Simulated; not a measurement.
The iodine ion I3+, 50 electrons, occupied as [Kr] 4d10 5s1.75 5p2 5d0.25 (fractional occupations, a model configuration).

All-electron calculation, Dirac Kohn-Sham, PBEsol, spin-unpolarised, spherical densities, finite nucleus; open shells fill j = l - 1/2 first; Fermi nuclear charge, rms radius 4.75 fm. Program: a radial shooting solver on a logarithmic mesh with Libxc functionals.

Energy parts (eV):
part                       energy
total                 -193565.848
kinetic                205148.166
electron-nucleus      -468883.706
Hartree                 75001.131
exchange-correlation    -4831.438

Orbitals (lengths in bohr, moments of r in powers of bohr; <r^-3> diverges for s and p1/2; r(max) is where P^2 peaks):
orbital,occ.,eigenvalue (eV),<r^-3>,r(max),<r^4>,small-component weight
1s1/2,2,-32975.42,-,0.01754,2.646e-06,3.81e-02
2s1/2,2,-5121.584,-,0.09929,0.0004498,8.14e-03
2p1/2,2,-4808.252,-,0.07614,0.0002871,8.17e-03
2p3/2,4,-4509.736,5228,0.08094,0.0003445,7.76e-03
3s1/2,2,-1059.983,-,0.2860,0.01938,2.41e-03
3p1/2,2,-930.3489,-,0.2723,0.01847,2.35e-03
3p3/2,4,-874.1762,1005,0.2830,0.02126,2.24e-03
3d3/2,4,-645.4846,160.9,0.2299,0.01732,2.12e-03
3d5/2,6,-633.6671,148.8,0.2330,0.01810,2.09e-03
4s1/2,2,-213.0753,-,0.6806,0.5629,6.92e-04
4p1/2,2,-167.7978,-,0.6984,0.7022,6.29e-04
4p3/2,4,-156.7999,197.0,0.7228,0.8105,5.94e-04
4d3/2,4,-83.9044,24.12,0.7727,1.581,4.53e-04
4d5/2,6,-82.1712,22.09,0.7813,1.660,4.44e-04
5s1/2,1.75,-46.9407,-,1.649,20.18,1.38e-04
5p1/2,2,-35.7287,-,1.836,33.42,1.10e-04
5p3/2,0,-34.2509,26.58,1.901,37.97,1.04e-04
5d3/2,0.25,-19.3878,2.311,2.519,134.6,5.97e-05
5d5/2,0,-19.2222,2.141,2.543,139.0,5.90e-05
6s1/2,0,-17.6001,-,3.737,404.9,4.07e-05
4f5/2,0,-13.6280,0.6919,1.832,125.6,8.47e-05
4f7/2,0,-13.5883,0.6735,1.854,127.9,8.34e-05

The highest occupied level is 5d3/2 at -19.388 eV. The configuration is held as typed, so some empty levels lie below it. The density falls to 0.001 e/bohr^3 at r = 3.73 bohr.

Run on one thread of a shared host, so times are rough (Intel(R) Xeon(R) Platinum 8488C): 0.14 s of CPU time, 0.15 s wall, 14 iterations on 2259 mesh points.
